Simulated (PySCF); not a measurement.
Trend along the alkali metals: MH molecules

PBE with triple-zeta basis sets in PySCF, for the lowest determinant that a PBE0 search found; no spin–orbit coupling. De refers to high-spin ground-configuration atoms. A positive dipole means M(−)H(+).

```csv
M,basis,state (unpaired electrons),Re (Å),ωe (cm⁻¹),De (eV),μ (D)
Li,def2-TZVPP,singlet (closed shell),1.607,1378,2.30,-5.62
Na,x2c-TZVPPall,singlet (closed shell),1.891,1145,1.85,-5.74
K,def2-TZVPP,singlet (closed shell),2.264,950,1.73,-7.10
Cs,def2-TZVPP,singlet (closed shell),2.496,871,1.77,-7.18
Fr,cc-pVTZ-X2C/cc-pVTZ-DK,singlet (closed shell),2.526,864,n/a,-6.56
```

Problem. The row for M = Rb is missing. Estimate Re, ωe and De as the mean of the rows for K and Cs, and compare with the calculation.

Solution. The means are 2.380 Å, 910 cm⁻¹ and 1.75 eV. PBE in def2-TZVPP gives RbH as a singlet (closed shell) with Re = 2.421 Å, ωe = 895 cm⁻¹, De = 1.64 eV, so the estimate is off by -4.1 pm, +2 % and +0.11 eV.

The rows differ in basis set, which adds steps of its own.

Spin–orbit coupling is left out.
